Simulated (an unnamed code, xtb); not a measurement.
## Relative energy of two isomers of C5H2ClF3

Structure I: `C#C/C(Cl)=C/C(F)(F)F`, a singlet. Structure II: `FC(F)(F)C#C/C=C/Cl`, a singlet. Both are isolated molecules in the gas phase, relaxed with PBE0-D3(BJ)/def2-SVP.

Quicker runs give these differences E(II) − E(I): GFN2-xTB −0.003 eV; HF/STO-3G −0.116 eV (at GFN2-xTB geometries); r2SCAN-D4/def2-SVP −0.095 eV (at GFN2-xTB geometries).

**Question.** Estimate E(II) − E(I) at the level CCSD(T)/def2-SVP + ΔMP2/def2-TZVPP.

**Answer.** Too close to call at this level: CCSD(T)/def2-SVP + ΔMP2/def2-TZVPP gives E(II) − E(I) = −0.027 eV.

The same difference at several levels:

| level | geometry | E(II) − E(I) (eV) | departure from the last row (eV) | job, with rough time for the two |
| --- | --- | --- | --- | --- |
| GFN2-xTB | GFN2-xTB | −0.003 | +0.024 | optimisation |
| HF/STO-3G | GFN2-xTB | −0.116 | −0.089 | single point, 0.46 s |
| r2SCAN-D4/def2-SVP | GFN2-xTB | −0.095 | −0.068 | single point, 4 s |
| PBE0-D3(BJ)/def2-SVP | PBE0-D3(BJ)/def2-SVP | −0.102 | −0.075 | optimisation, 31 s |
| HF/def2-SVP | PBE0-D3(BJ)/def2-SVP | −0.126 | −0.100 | part of the CCSD(T) run |
| MP2/def2-SVP | PBE0-D3(BJ)/def2-SVP | −0.045 | −0.019 | part of the CCSD(T) run |
| CCSD(T)/def2-SVP | PBE0-D3(BJ)/def2-SVP | −0.039 | −0.013 | single point |
| CCSD(T)/def2-SVP + ΔMP2/def2-TZVPP | PBE0-D3(BJ)/def2-SVP | −0.027 |  | single point, 1.8 min |

As drawn, both hold the same kinds of bond in the same numbers.

The largest departure from CCSD(T)/def2-SVP + ΔMP2/def2-TZVPP is that of HF/def2-SVP, 0.100 eV. The last row adds to CCSD(T) the change of the MP2 difference between the two basis sets, here +0.013 eV.

With thermal terms from frequencies at re-optimised GFN2-xTB minima (ideal gas, soft modes damped towards free rotors, one conformer each, 298.15 K, 1 atm): the zero-point term adds +0.010 eV; ΔH is −0.008 and ΔG −0.063 eV.

The correlated steps freeze 13 core orbitals. Codes used: unnamed code, xtb 6.7.1; the last row on 4 threads of Arm Neoverse V1 on a shared host.

Wall times with 11 atoms in the input: unnamed code (10 runs), 0.22 to 45 s each. They ran on 4 threads of Arm Neoverse V1. The machines were shared with other jobs. The unnamed code was a development build.
